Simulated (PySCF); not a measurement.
Compound: CH8FGe2N.
SMILES: `F[CH2][GeH2][NH][GeH3]`

The closed-shell SCF was solved with PySCF and density fitting under several settings on one GFN2-xTB geometry (grid level 2 and gas phase unless stated).

```json
{"settings": "PBE0/pcSseg-1", "basis functions": "173", "SCF cycles": "12", "E (Eh)": "-4350.3134", "HOMO (eV)": "-6.91", "LUMO (eV)": "0.42", "dipole (D)": "1.60"}
{"settings": "PBE0/def2-SVPD", "basis functions": "203", "SCF cycles": "11", "E (Eh)": "-4350.1176", "HOMO (eV)": "-6.97", "LUMO (eV)": "0.01", "dipole (D)": "1.50"}
{"settings": "KT3/ANO-RCC-VDZP, energy threshold 1e-06 Eh", "basis functions": "136", "SCF cycles": "8", "E (Eh)": "-4344.2941", "HOMO (eV)": "-5.54", "LUMO (eV)": "-0.66", "dipole (D)": "1.45"}
{"settings": "mPW1PW91/aug-cc-pVDZ, start guess sap", "basis functions": "213", "SCF cycles": "13", "E (Eh)": "-4351.7560", "HOMO (eV)": "-6.94", "LUMO (eV)": "-0.28", "dipole (D)": "1.46"}
{"settings": "KT3/def2-TZVP, grid level 4, start guess atom", "basis functions": "237", "SCF cycles": "12", "E (Eh)": "-4370.2426", "HOMO (eV)": "-5.66", "LUMO (eV)": "-0.70", "dipole (D)": "1.36"}
```

Question: Estimate the rows for these settings: (1) KT3/6-311G**, start guess atom, fitting basis def2-qzvpp-jkfit; (2) revPBE/ANO-RCC-VDZP; (3) HF/pcSseg-1.

Answer: 
| settings | basis functions | SCF cycles | E (Eh) | HOMO (eV) | LUMO (eV) | dipole (D) |
| --- | --- | --- | --- | --- | --- | --- |
| KT3/6-311G**, start guess atom, fitting basis def2-qzvpp-jkfit | 190 | 12 | -4370.1435 | -5.59 | -0.72 | 1.41 |
| revPBE/ANO-RCC-VDZP | 136 | 13 | -4324.8607 | -5.39 | -0.50 | 1.44 |
| HF/pcSseg-1 | 173 | 10 | -4346.6184 | -10.28 | 3.70 | 1.89 |

Question: Over all rows, what range does the HOMO–LUMO gap span?

Answer: From 4.87 eV (KT3/6-311G**, start guess atom, fitting basis def2-qzvpp-jkfit) to 13.98 eV (HF/pcSseg-1). The functional of the narrowest has no exact exchange, that of the widest 100 % exact exchange.

Question: And the dipole moment?

Answer: From 1.36 D (KT3/def2-TZVP, grid level 4, start guess atom) to 1.89 D (HF/pcSseg-1); the largest is 1.39 times the smallest, and the median is 1.46 D.

Question: Compare two rows with the functional KT3: KT3/ANO-RCC-VDZP, energy threshold 1e-06 Eh and KT3/def2-TZVP, grid level 4, start guess atom. Which energy is lower, and by how much?

Answer: KT3/def2-TZVP, grid level 4, start guess atom (237 functions) lies 25.9485 Eh or 16283 kcal/mol below KT3/ANO-RCC-VDZP, energy threshold 1e-06 Eh (136 functions).

Cycle counts include a coarse-grid stage where the run had one. All basis functions are spherical, in the Pople sets too. KT3 was designed for NMR shieldings or shifts; total energies of different functionals aren't comparable. ANO-RCC sets were contracted for a scalar-relativistic Hamiltonian, but ran non-relativistically here.

Shape of the structure used: `[F:1][CH2:2][GeH2:3][NH:4][GeH3:5]`: F1–C2–Ge3–N4 -45°, C2–Ge3–N4–Ge5 30°.

One conformer stands for the species.

Cost: 8 timed runs behind this (inputs of 13 atoms) took 29 to 67 s of wall time each (median 40 s), on one thread of Arm Neoverse N1 or Intel Xeon Platinum 8488C. Of these: TDDFT PBE0/def2-SVPD, 29 s; KT3/6-311G** NMR shielding, 30 s; HF/pcSseg-1 indirect spin-spin coupling, 30 s; KT3/ANO-RCC-VDZP indirect spin-spin coupling, 45 s; PBE0/pcSseg-1 NMR shielding, 47 s; TDDFT KT3/def2-TZVP, 67 s. Each time covers all that its run computed. The hosts were shared with other jobs.
